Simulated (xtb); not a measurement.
xtb input (GFN2-xTB):

```bash
xtb mol.xyz --gfn 2 --sp --chrg 1 --uhf 0
```
mol.xyz:
```
5

Al     0.07951754    -0.50892024    -0.01259072
O      1.09530182     0.46530510    -0.97250662
H      1.06115209     1.42158845    -1.04595819
O     -1.17764818     0.06171992     0.98554525
H     -1.43610916     0.97817455     1.10532848
```

Output:

```
           -------------------------------------------------
          |                Calculation Setup                |
           -------------------------------------------------

           -------------------------------------------------
          |                 G F N 2 - x T B                 |
           -------------------------------------------------

        Reference                      10.1021/acs.jctc.8b01176
      * Hamiltonian:
        H0-scaling (s, p, d)           1.850000    2.230000    2.230000
        zeta-weighting                 0.500000
      * Dispersion:
        s8                             2.700000
        a1                             0.520000
        a2                             5.000000
        s9                             5.000000
      * Repulsion:
        kExp                           1.500000    1.000000
        rExp                           1.000000
      * Coulomb:
        alpha                          2.000000
        third order                    shell-resolved
        anisotropic                    true
        a3                             3.000000
        a5                             4.000000
        cn-shift                       1.200000
        cn-exp                         4.000000
        max-rad                        5.000000

          ...................................................
          :                      SETUP                      :
          :.................................................:
          :  # basis functions                  20          :
          :  # atomic orbitals                  19          :
          :  # shells                            9          :
          :  # electrons                        16          :
          :  max. iterations                   250          :
          :  Hamiltonian                  GFN2-xTB          :
          :  restarted?                      false          :
          :  GBSA solvation                  false          :
          :  PC potential                    false          :
          :  electronic temp.          300.0000000     K    :
          :  accuracy                    1.0000000          :
          :  -> integral cutoff          0.2500000E+02      :
          :  -> integral neglect         0.1000000E-07      :
          :  -> SCF convergence          0.1000000E-05 Eh   :
          :  -> wf. convergence          0.1000000E-03 e    :
          :  Broyden damping             0.4000000          :
          :  net charge                          1          :
          :  unpaired electrons                  0          :
          ...................................................

 iter      E             dE          RMSdq      gap      omega  full diag
   1     -9.7481211 -0.974812E+01  0.196E+01    4.28       0.0  T
   2     -9.8412655 -0.931444E-01  0.102E+01    1.60       1.0  T
   3     -9.8382558  0.300971E-02  0.239E+00    1.79       1.0  T
   4     -9.8400487 -0.179291E-02  0.157E+00    1.35       1.0  T
   5     -9.8449649 -0.491614E-02  0.973E-01    1.78       1.0  T
   6     -9.8457232 -0.758303E-03  0.222E-01    1.66       1.0  T
   7     -9.8457282 -0.498984E-05  0.104E-01    1.65       1.0  T
   8     -9.8457334 -0.525894E-05  0.146E-02    1.65       3.1  T
   9     -9.8457338 -0.410421E-06  0.397E-03    1.65      11.3  T
  10     -9.8457338 -0.944927E-08  0.303E-04    1.65     147.8  T
  11     -9.8457338 -0.143068E-10  0.167E-04    1.65     267.7  T

   *** convergence criteria satisfied after 11 iterations ***

         #    Occupation            Energy/Eh            Energy/eV
      -------------------------------------------------------------
         1        2.0000           -0.9335072             -25.4020
         2        2.0000           -0.9224733             -25.1018
         3        2.0000           -0.8424612             -22.9245
         4        2.0000           -0.8132654             -22.1301
         5        2.0000           -0.7666908             -20.8627
         6        2.0000           -0.7414256             -20.1752
         7        2.0000           -0.7311517             -19.8956
         8        2.0000           -0.7202007             -19.5977 (HOMO)
         9                         -0.6595969             -17.9485 (LUMO)
        10                         -0.4953262             -13.4785
        11                         -0.4486788             -12.2092
        12                         -0.4417361             -12.0203
        13                         -0.3123149              -8.4985
       ...                                ...                  ...
        19                          0.5672399              15.4354
      -------------------------------------------------------------
                  HL-Gap            0.0606038 Eh            1.6491 eV
             Fermi-level           -0.6898988 Eh          -18.7731 eV

 SCC (total)                   0 d,  0 h,  0 min,  0.005 sec
 SCC setup                      ...        0 min,  0.000 sec (  3.609%)
 Dispersion                     ...        0 min,  0.000 sec (  0.925%)
 classical contributions        ...        0 min,  0.000 sec (  1.523%)
 integral evaluation            ...        0 min,  0.001 sec ( 13.900%)
 iterations                     ...        0 min,  0.003 sec ( 55.123%)
 molecular gradient             ...        0 min,  0.001 sec ( 20.153%)
 printout                       ...        0 min,  0.000 sec (  4.331%)

         :::::::::::::::::::::::::::::::::::::::::::::::::::::
         ::                     SUMMARY                     ::
         :::::::::::::::::::::::::::::::::::::::::::::::::::::
         :: total energy              -9.789728680859 Eh    ::
         :: gradient norm              0.087196370551 Eh/a0 ::
         :: HOMO-LUMO gap              1.649113163240 eV    ::
         ::.................................................::
         :: SCC energy                -9.845733784117 Eh    ::
         :: -> isotropic ES            0.179309641756 Eh    ::
         :: -> anisotropic ES         -0.003581478118 Eh    ::
         :: -> anisotropic XC          0.011649044304 Eh    ::
         :: -> dispersion             -0.001269153490 Eh    ::
         :: repulsion energy           0.056005103258 Eh    ::
         :: add. restraining           0.000000000000 Eh    ::
         :: total charge               1.000000000000 e     ::
         :::::::::::::::::::::::::::::::::::::::::::::::::::::

           -------------------------------------------------
          |                Property Printout                |
           -------------------------------------------------

    * Orbital Energies and Occupations

         #    Occupation            Energy/Eh            Energy/eV
      -------------------------------------------------------------
         1        2.0000           -0.9335072             -25.4020
         2        2.0000           -0.9224733             -25.1018
         3        2.0000           -0.8424612             -22.9245
         4        2.0000           -0.8132654             -22.1301
         5        2.0000           -0.7666908             -20.8627
         6        2.0000           -0.7414256             -20.1752
         7        2.0000           -0.7311517             -19.8956
         8        2.0000           -0.7202007             -19.5977 (HOMO)
         9                         -0.6595969             -17.9485 (LUMO)
        10                         -0.4953262             -13.4785
        11                         -0.4486788             -12.2092
        12                         -0.4417361             -12.0203
        13                         -0.3123149              -8.4985
        14                         -0.2626853              -7.1480
Note: The following floating-point exceptions are signalling: IEEE_DENORMAL
normal termination of xtb
        15                         -0.2331093              -6.3432
        16                         -0.1075052              -2.9254
        17                         -0.0729178              -1.9842
        18                          0.2869305               7.8078
        19                          0.5672399              15.4354
      -------------------------------------------------------------
                  HL-Gap            0.0606038 Eh            1.6491 eV
             Fermi-level           -0.6898988 Eh          -18.7731 eV

     #   Z          covCN         q      C6AA      α(0)
     1  13 Al       1.478     0.843   185.136    33.676
     2   8 O        1.540    -0.342    19.837     6.008
     3   1 H        0.810     0.420     0.448     1.051
     4   8 O        1.540    -0.342    19.837     6.008
     5   1 H        0.810     0.420     0.448     1.051

 Mol. C6AA /au·bohr⁶  :        528.382945
 Mol. C8AA /au·bohr⁸  :      29897.380095
 Mol. α(0) /au        :         47.795047

Wiberg/Mayer (AO) data.
largest (>0.10) Wiberg bond orders for each atom

 ---------------------------------------------------------------------------
     #   Z sym  total        # sym  WBO       # sym  WBO       # sym  WBO
 ---------------------------------------------------------------------------
     1  13 Al   3.100 --     2 O    1.506     4 O    1.506
     2   8 O    2.438 --     1 Al   1.506     3 H    0.776     4 O    0.152
     3   1 H    0.823 --     2 O    0.776
     4   8 O    2.438 --     1 Al   1.506     5 H    0.776     2 O    0.152
     5   1 H    0.823 --     4 O    0.776
 ---------------------------------------------------------------------------

Topologies differ in total number of bonds
Writing topology from bond orders to xtbtopo.mol

molecular dipole:
                 x           y           z       tot (Debye)
 q only:       -0.118       0.755       0.019
   full:       -0.035       0.222       0.005       0.572
molecular quadrupole (traceless):
                xx          xy          yy          xz          yz          zz
 q only:       -1.411      -0.750       3.589      -2.001      -0.167      -2.178
  q+dip:       -2.521      -1.293       5.854      -1.898      -0.064      -3.332
   full:       -3.713      -1.803       7.392       0.895       0.421      -3.679

           -------------------------------------------------
          | TOTAL ENERGY               -9.789728680859 Eh   |
          | GRADIENT NORM               0.087196370551 Eh/α |
          | HOMO-LUMO GAP               1.649113163240 eV   |
           -------------------------------------------------

------------------------------------------------------------------------
------------------------------------------------------------------------
 total:
 SCF:
```

This state (charge 1, singlet) is run at the relaxed geometry of the species with charge 0 and multiplicity 2.
